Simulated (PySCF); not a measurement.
This PySCF input asks for the NMR shieldings of `CC[C@H](C)[SiH2][Se][SiH3]`, C₄H₁₄SeSi₂; the geometry comes from GFN2-xTB.

```python
import basis_set_exchange as bse
import numpy as np
from pyscf import gto, dft
from pyscf.prop import nmr

atoms = """
C     2.014960    0.173412    1.303221
C     1.285299    0.313791   -0.028376
C     0.132899   -0.680730   -0.197136
C     0.632511   -2.116783   -0.322250
Si   -0.943887   -0.235789   -1.710947
Se   -1.724051    1.914312   -1.542212
Si   -2.484766    2.011906    0.608698
H     2.524264   -0.784444    1.373613
H     1.314706    0.253516    2.132851
H     2.760538    0.958533    1.407564
H     0.891159    1.332326   -0.099732
H     1.996746    0.181842   -0.846823
H    -0.495096   -0.618677    0.700748
H     1.300623   -2.214371   -1.175164
H     1.171922   -2.424690    0.570880
H    -0.199935   -2.802257   -0.464410
H    -2.104912   -1.125623   -1.793483
H    -0.185909   -0.231229   -2.958224
H    -3.236489    0.790865    0.882036
H    -3.316619    3.204383    0.645552
H    -1.342885    2.116649    1.513123
"""
names = dict.fromkeys(["C", "Si", "Se", "H"], "pcSseg-1")
basis = {el: gto.basis.parse(bse.get_basis(n, elements=[el], fmt="nwchem")) for el, n in names.items()}
mol = gto.M(atom=atoms, basis=basis, charge=0, verbose=0)
mf = dft.RKS(mol, xc="PBE0")
mf.grids.level = 2
mf.grids.alignment = dft.numint.BLKSIZE   # the property module wants whole blocks of grid points
mf.conv_tol = 1e-9
mf.kernel()

calc = nmr.RKS(mf)   # GIAO
C = mf.mo_coeff
Co = C[:, mf.mo_occ > 0]
resp = mf.gen_response(singlet=True, hermi=2)
def vind(x):   # induced exchange potential for any number of trial vectors
    d = np.einsum("pi,xij,qj->xpq", C, 2 * x.reshape(-1, C.shape[1], Co.shape[1]), Co, optimize=True)
    return np.einsum("xpq,pi,qj->xij", resp(d - d.transpose(0, 2, 1)), C, Co, optimize=True).ravel()
mo1, _ = nmr.rhf.solve_mo1(calc, with_cphf=vind)
sigma = calc.kernel(mo1)
for i, s in enumerate(sigma):   # ppm
    w = np.linalg.eigvalsh((s + s.T) / 2)
    print("%2d %-2s iso %8.1f  s11 %8.1f  s22 %8.1f  s33 %8.1f" % (i, mol.atom_pure_symbol(i), w.mean(), *w))
```

Task: What does it print?

Result: 
```
 0 C  iso    171.4  s11    151.4  s22    174.7  s33    188.1
 1 C  iso    159.4  s11    149.3  s22    158.8  s33    170.1
 2 C  iso    161.5  s11    154.1  s22    159.4  s33    171.0
 3 C  iso    171.6  s11    154.8  s22    170.7  s33    189.2
 4 Si iso    367.9  s11    311.6  s22    370.6  s33    421.5
 5 Se iso   2439.9  s11   2264.3  s22   2465.5  s33   2590.0
 6 Si iso    413.7  s11    379.6  s22    404.8  s33    456.9
 7 H  iso     30.2  s11     24.9  s22     29.5  s33     36.3
 8 H  iso     31.1  s11     26.6  s22     29.7  s33     37.1
 9 H  iso     30.4  s11     25.5  s22     27.4  s33     38.2
10 H  iso     29.4  s11     22.1  s22     30.5  s33     35.6
11 H  iso     30.8  s11     26.3  s22     30.3  s33     36.0
12 H  iso     31.0  s11     27.2  s22     30.8  s33     35.1
13 H  iso     31.2  s11     27.2  s22     28.6  s33     37.9
14 H  iso     30.0  s11     24.3  s22     28.9  s33     36.7
15 H  iso     30.6  s11     25.4  s22     28.7  s33     37.7
16 H  iso     26.7  s11     21.5  s22     25.9  s33     32.8
17 H  iso     27.2  s11     22.7  s22     25.8  s33     33.1
18 H  iso     27.1  s11     23.3  s22     24.7  s33     33.3
19 H  iso     27.1  s11     22.5  s22     24.5  s33     34.4
20 H  iso     27.2  s11     22.1  s22     26.6  s33     32.8
```

These numbers come from an equivalent density-fitted implementation of the same equations, which agrees with the script to about 0.01 ppm for H and up to a few tenths of a ppm for heavy atoms, so last digits may differ.

Relativistic effects, spin–orbit coupling among them, are left out; they matter for Se and for the light atoms bonded to it.

Size and cost of the density-fitted run: 227 basis functions, 96 s wall time on 1 thread of an Arm Neoverse N1, shared host; peak memory 1.1 GiB.
